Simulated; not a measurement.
Worked example: SiH(CH3)Cl2 + C2H9FSi2 → Si(CH3)(SiH3)Cl2 + C2H7FSi

Species: SiH(CH3)Cl2, singlet; C2H9FSi2 `CC[SiH](F)[SiH3]`, singlet; Si(CH3)(SiH3)Cl2, singlet; C2H7FSi `CC[SiH2]F`, singlet. The partners trade H for SiH3; both sit on Si, so the bond types are kept.

Shapes, held fixed at every level: PBE0-D4/def2-TZVP. Flexible molecules stand in one conformer, not always the lowest. Programs: an electronic-structure code. The zero-point and thermal change to 298 K, harmonic and unscaled (PBE0-D4/def2-TZVP), is +0.2 kJ/mol.

At CCSD(T)/CBS estimate; 1 Eh = 2625.50 kJ/mol:

```
         species   energy (Eh)
     SiH(CH3)Cl2  -1249.214501
        C2H9FSi2   -759.537322
Si(CH3)(SiH3)Cl2  -1539.494308
         C2H7FSi   -469.260029
```

**Question.** Work out ΔH(298 K) of the reaction at this level.

**Answer.** 
1. Products less reactants: (-1539.494308) + (-469.260029) − [(-1249.214501) + (-759.537322)] = -0.002514 Eh = -6.6 kJ/mol.
2. With the thermal change: -6.6 + (+0.2) = -6.4 kJ/mol.

Other levels give -7.9 (BHLYP-D4/def2-TZVPP) to -5.1 kJ/mol (wB97X-V/def2-TZVPP). No measured value is set beside it here. The CBS estimate extrapolates MP2 from def2-TZVPP and def2-QZVPP and adds CCSD(T) − MP2 in the triple-zeta set, cores frozen.

Timing: 28 of the runs behind this (inputs of 8 to 14 atoms) took 2.5 s to 8 min of wall time each (median 8 s), on 2 to 4 threads of AMD EPYC 7R13 or Intel Xeon Platinum 8175M (where recorded), plus one NVIDIA H100 GPU for 2 of the runs. Some hosts and some GPUs were shared, so the times are rough. The program was a development build.
